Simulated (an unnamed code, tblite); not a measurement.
Removing an electron: [closo-1-CB4 (H on C)]- (CH5B4⁻). The state is a singlet with charge -1. Geometry: PBE-D4/def2-SVPD. The unnamed code, gas phase; energy differences of separate SCF runs; the oxidised species was run as a doublet alone.

```xyz
10

B     0.294   -0.430    0.916
B     0.368   -0.391   -0.907
C     0.932    0.708    0.053
B    -1.028   -0.780   -0.059
B    -0.625    0.849   -0.007
H     0.689   -0.883    1.976
H     0.848   -0.799   -1.949
H     1.803    1.368    0.103
H    -1.993   -1.513   -0.113
H    -1.288    1.871   -0.012
```

The xTB rows come from tblite.

| level | −HOMO (eV) | vertical IE (eV) | −LUMO (eV) | HOMO–LUMO gap (eV) |
| --- | --- | --- | --- | --- |
| PBE-D4/def2-TZVPD | 0.51 | 3.43 | -3.29 | 3.79 |
| r2SCAN-D4/def2-TZVPD | 0.63 | 3.33 | -3.85 | 4.49 |
| PBE0-D4/def2-TZVPD | 1.50 | 3.43 | -3.64 | 5.15 |

Estimate the rows for GFN1-xTB, GFN2-xTB.


```json
{"level": "GFN1-xTB", "−HOMO (eV)": "4.67", "vertical IE (eV)": "7.75", "−LUMO (eV)": "-0.38", "HOMO–LUMO gap (eV)": "5.05"}
{"level": "GFN2-xTB", "−HOMO (eV)": "2.45", "vertical IE (eV)": "5.86", "−LUMO (eV)": "-2.12", "HOMO–LUMO gap (eV)": "4.57"}
```

Relaxing the oxidised species (PBE-D4/def2-SVPD) changes its energy by -0.42 eV at PBE-D4/def2-TZVPD, so the adiabatic ionisation energy to this nearest minimum is 3.02 eV. At PBE0-D4/def2-TZVPD it is 2.99 eV.    Raw xTB energy differences between charge states are shifted by several eV; the methods need an empirical correction for them.

Wall times with 10 atoms in the input: PBE-D4/def2-TZVPD single point in the unnamed code (3 runs), 2.2 to 8.5 s each on 4 threads; PBE0-D4/def2-TZVPD single point in the unnamed code (2 runs), 2.7 to 11 s each on 4 threads; r2SCAN-D4/def2-TZVPD single point in the unnamed code (2 runs), 4.2 to 19 s each on 4 threads. They ran on Arm Neoverse V1. Each time covers all that its run computed. The hosts were shared, so the times are rough. The unnamed code was a development build.
